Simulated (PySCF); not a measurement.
CH4F3InO, neutral, multiplicity 1. Atoms are numbered in the order given.

```xyz
10

In     0.1593    -0.0424     0.4522
F      0.3080     1.9278     0.3766
F      1.6985    -1.1389     0.9317
F     -1.6632    -0.7609     0.5719
C     -1.1385    -0.1621    -2.5029
O      0.0202     0.3025    -1.7844
H     -2.0620     0.0488    -1.9441
H     -1.0290    -1.2480    -2.6133
H     -1.1645     0.3023    -3.4992
H      0.0295     1.2764    -1.7291
```
Charge 0, spin multiplicity 1.

Coordinates come from a B3LYP-D3(BJ)/def2-SVP optimisation. The structure was generated by enumeration; whether it is a known compound was not checked. The def2 effective core potentials stand for the cores of In; spin–orbit coupling is left out.

Calculation: PBE/def2-TZVP in PySCF.

ESP charges are fitted to the potential on shells at 1.4 to 2.0 van der Waals radii. Atomic charges (e):

```tsv
atom	ESP fit	Löwdin
In1	1.21	0.36
F2	-0.49	-0.25
F3	-0.44	-0.21
F4	-0.46	-0.23
C5	-0.16	-0.33
O6	-0.47	0.08
H7	0.11	0.12
H8	0.16	0.13
H9	0.12	0.12
H10	0.43	0.21
```
